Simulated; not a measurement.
Fm III, configuration [Rn] 5f9.5 6d2 7s0.5 (fractional occupations, a model configuration).

Calculated with a radial shooting solver on a logarithmic mesh with Libxc functionals: Dirac Kohn-Sham, PBE, spin-unpolarised, spherical densities, finite nucleus; open shells are shared between the two j in proportion to 2j + 1; Fermi nuclear charge, rms radius 5.89 fm (estimated from 0.836 A^(1/3) + 0.57 fm).

Energy parts (eV):
part                       energy
total                  -949120.22
kinetic                1221536.49
electron-nucleus      -2502471.21
Hartree                 347042.38
exchange-correlation    -15227.88

Orbitals (lengths in bohr, moments of r in powers of bohr; <r^-3> diverges for s and p1/2):
orbital     occ.  eigenvalue (eV)   <1/r>       <r^4>  <r^-3>      <r>
1s1/2          2        -142166.3   143.4   1.242e-07       -  0.01201
2s1/2          2        -27455.72   37.02  0.00001609       -  0.04948
2p1/2          2        -26595.61   37.10   8.905e-06       -  0.03950
2p3/2          4        -20749.65   25.12  0.00001968   48050  0.05089
3s1/2          2        -7131.736   13.32   0.0005712       -   0.1294
3p1/2          2        -6728.667   13.26   0.0004749       -   0.1208
3p3/2          4        -5352.571   10.07   0.0008437   12370   0.1412
3d3/2          4        -4717.024   9.977   0.0005221    2220   0.1211
3d5/2          6        -4452.615   9.396   0.0006114    1619   0.1270
4s1/2          2        -1922.862   5.717     0.01112       -   0.2792
4p1/2          2        -1734.511   5.614     0.01105       -   0.2760
4p3/2          4        -1360.910   4.525     0.01837    3420   0.3147
4d3/2          4        -1063.199   4.352     0.01836   586.6   0.3084
4d5/2          6        -996.8615   4.147     0.02098   415.0   0.3195
4f5/2          6        -604.6480   3.909     0.01951   107.6   0.3022
4f7/2          8        -586.2187   3.832     0.02078   99.53   0.3075
5s1/2          2        -463.9800   2.597      0.1806       -   0.5671
5p1/2          2        -385.9228   2.488      0.2077       -   0.5836
5p3/2          4        -288.8829   2.072      0.3481   883.9   0.6641
5d3/2          4        -174.2142   1.857      0.5279   130.7   0.7240
5d5/2          6        -159.7351   1.776      0.6124   90.80   0.7509
5f5/2    4.07143         -33.1980   1.304       2.897   13.63    1.011
5f7/2    5.42857         -30.9706   1.270       3.281   12.28    1.039
6s1/2          2         -84.8831   1.105       4.018       -    1.226
6p1/2          2         -60.6797  0.9917       6.134       -    1.349
6p3/2          4         -44.0989  0.8136       12.02   141.8    1.591
6d3/2        0.8         -17.9871  0.5646       56.68   11.03    2.254
6d5/2        1.2         -16.8068  0.5335       69.53   7.272    2.374
7s1/2        0.5         -18.4344  0.4203       147.1       -    3.012

The highest occupied level is 6d5/2 at -16.807 eV. The density falls to 0.001 e/bohr^3 at r = 4.14 bohr.

The run behind this took 0.2 s on one thread (processor not recorded).
